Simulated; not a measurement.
Reactions of `[NH2][In]([NH2])[Br]`.

Computed with an electronic-structure code on PBE0-D4/def2-TZVP structures; ΔE is electronic, products minus reactants. CCSD(T)/CBS adds triple-zeta CCSD(T) − MP2 to the extrapolated MP2 energy (def2 sets, frozen cores). This one scheme is used for every species. DFT in def2-TZVPP. B3LYP here is the variant with VWN-RPA as its local correlation; programs differ in this. def2 core potentials past Kr. For Br, In, Mg outer-core shells are correlated without core-valence functions, which leaves a few kJ/mol of doubt a bond. Scalar relativity is left out up to krypton. Each species was taken in one conformer, which may not be the lowest.

| reaction | B3LYP-D4 (kcal/mol) | PBE0-D4 (kcal/mol) | MP2/CBS(def2) (kcal/mol) |
| --- | --- | --- | --- |
| `[NH2][In]([NH2])[Br]` + H–F → `[NH2][In]([F])[Br]` + NH₃ | -12.9 | -11.4 | -8.9 |
| `[NH2][In]([NH2])[Br]` + H₂O → `[NH2][In]([NH2])[OH]` + HBr | 27.7 | 29.4 | 28.8 |
| `[NH2][In]([NH2])[Br]` + HBr → `[NH2][In]([Br])[Br]` + NH₃ | -30.6 | -31.3 | -30.3 |
| `[NH2][In]([NH2])[Br]` + CH₄ → `[CH3][In]([NH2])[Br]` + NH₃ | 4.9 | 3.8 | 4.7 |
| `[NH2][In]([NH2])[Br]` + `CB1[SiH2]S1` → `[CH3][In]([NH2])[Br]` + `NB1[SiH2]S1` | -21.4 | -21.3 | -19.8 |
| `[NH2][In]([NH2])[Br]` + `[CH3][MgH]` → `[NH2][InH][Br]` + `[CH3][Mg][NH2]` | -13.7 | -13.4 | -14.2 |
| `[NH2][In]([NH2])[Br]` + `N[SiH2]CO` → `[NH2][InH][NH2]` + `N[SiH](Br)CO` | 5.3 | 4.8 | 5.4 |
| `[NH2][In]([NH2])[Br]` + NH₃ → `[NH2][In]([NH2])[NH2]` + HBr | 34.1 | 34.8 | 33.7 |
| `[NH2][In]([NH2])[Br]` + H₂ → `[NH2][InH][NH2]` + HBr | 28.1 | 27.9 | 31.7 |
| `[NH2][In]([NH2])[Br]` + `[NH2][Mg][Br]` → `[NH2][In]([Br])[Br]` + `[NH2][Mg][NH2]` | 6.2 | 7.2 | 7.2 |

Give the CCSD(T)/CBS values in the same order. (An estimate is asked.)

Computed: -10.2, 28.0, -29.9, 4.8, -19.2, -13.7, 5.7, 33.1, 29.2, 7.3 kcal/mol.

Largest T1 diagnostic: 0.015, for `[NH2][In]([NH2])[OH]`.

Wall times of runs on species here (2 to 11 atoms): PBE0-D4/def2-TZVPP single point (22 runs), 0.05 to 11 s each on 2 to 4 threads; B3LYP-D4/def2-TZVPP single point (22 runs), 0.1 to 17 s each on 2 to 4 threads; CCSD(T)/def2-TZVPP single point (22 runs), 0.1 s to 7.9 min each on 2 to 4 threads, plus one NVIDIA H100 GPU for 2 of the runs; PBE0-D4/def2-TZVP vibrational analysis (21 runs), 0.15 s to 8.1 min each on 2 to 4 threads. They ran on various AMD EPYC, Arm Neoverse and Intel Xeon processors (where recorded). Some hosts and some GPUs were shared, so the times are rough. The program was a development build.
